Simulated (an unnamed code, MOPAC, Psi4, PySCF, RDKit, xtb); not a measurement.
Noncovalent pair: H2O (SMILES O) (first 3 atoms) with C3H6O (SMILES CC(C)=O); geometry from B3LYP-D3(BJ)/def2-TZVP, rigid monomers moved along the line of their centres of mass till H2···O7 is 2.17 Å.
(charge 0, multiplicity 1):
```xyz
13

O     -0.7171     0.5854     0.4508
H     -0.6253    -0.0665     1.1680
H     -0.5881     0.0952    -0.3662
C      0.3909     1.2150     3.8116
C      0.2301    -0.2743     3.9800
C      0.5876    -0.8513     5.3268
O     -0.1737    -0.9874     3.0828
H      1.3359     1.5521     4.2423
H      0.3233     1.4983     2.7638
H     -0.4071     1.7158     4.3681
H      0.2839    -1.8937     5.3850
H      1.6691    -0.7797     5.4725
H      0.1216    -0.2750     6.1290
```

```
level                              interaction energy (meV)
---------------------------------  ------------------------
MMFF94                                               -220.0
UFF                                                   160.8
GFN-FF                                               -333.7
AM1                                                  -153.4
PM3                                                   -87.6
PM6                                                  -207.2
PM7                                                  -251.2
GFN1-xTB                                             -237.6
GFN2-xTB                                             -239.9
HF/STO-3G (no counterpoise)                          -144.1
HF/3-21G (no counterpoise)                           -419.1
HF/6-31G*                                            -218.6
HF/6-31G* (no counterpoise)                          -277.2
HF/aug-cc-pVDZ                                       -210.1
PBE/def2-TZVPPD                                      -245.7
PBE-D3(BJ)/def2-TZVPPD                               -278.7
PBE-D4/def2-TZVPPD                                   -277.2
BP86/6-31G* (no counterpoise)                        -299.7
r2SCAN/def2-TZVPPD                                   -264.4
r2SCAN-D3(BJ)/def2-TZVPPD                            -277.8
r2SCAN-D4/def2-TZVPPD                                -276.3
B3LYP/6-31G*                                         -230.3
B3LYP/6-31G* (no counterpoise)                       -329.2
B3LYP/6-311+G** (no counterpoise)                    -252.7
B3LYP/def2-TZVPPD                                    -225.5
B3LYP-D3(BJ)/def2-TZVPPD                             -275.6
B3LYP-D4/def2-TZVPPD                                 -271.9
PBE0/def2-TZVPPD                                     -246.3
PBE0-D3(BJ)/def2-TZVPPD                              -276.6
PBE0-D4/def2-TZVPPD                                  -275.0
M06-2X/6-31G* (no counterpoise)                      -345.3
wB97X-V/def2-TZVPPD                                  -271.6
wB97M-V/def2-TZVPPD                                  -268.1
MP2/6-31G*                                           -221.5
MP2/6-31G* (no counterpoise)                         -333.2
MP2/aug-cc-pVDZ                                      -241.6
SCS-MP2/aug-cc-pVDZ                                  -221.1
CCSD/aug-cc-pVDZ                                     -235.5
CCSD(T)/aug-cc-pVDZ                                  -244.0
SAPT0/jun-cc-pV(D+d)Z                                -280.8
```

The rows run from -419.1 (HF/3-21G (no counterpoise)) to 160.8 meV (UFF). In aug-cc-pVDZ the value moves HF -210.1, MP2 -241.6, CCSD -235.5, CCSD(T) -244.0, a shift of -33.9 from HF to CCSD(T). The dispersion term adds -33.0 in PBE-D3(BJ), -31.6 in PBE-D4, -13.4 in r2SCAN-D3(BJ). The 6 functionals in def2-TZVPPD without D3 or D4 span 46.0, from wB97X-V to B3LYP.

Counterpoise-corrected where a basis set is named; no monomer relaxation. Rows marked so take none. RDKit's UFF carries no charges.

Frozen-core correlation. Rows in 3-21G, 6-311+G**, 6-31G*, STO-3G carry no dispersion term and start afresh at each structure (6-31G* with six Cartesian d functions). MP2/6-31G* freezes PySCF's default core. The state that AM1, PM3, PM6, PM7 reach isn't checked; PM7 holds dispersion and hydrogen-bond terms.

Codes used: unnamed code (Gaussian orbitals); MOPAC for AM1, PM3, PM6, PM7 (differences of heats of formation); Psi4 for SAPT; PySCF for 3-21G rows, 6-311+G** rows, 6-31G* rows, STO-3G rows, the dispersion terms; RDKit for the force fields; xtb for the GFN methods.

The unnamed code is an electronic-structure program.
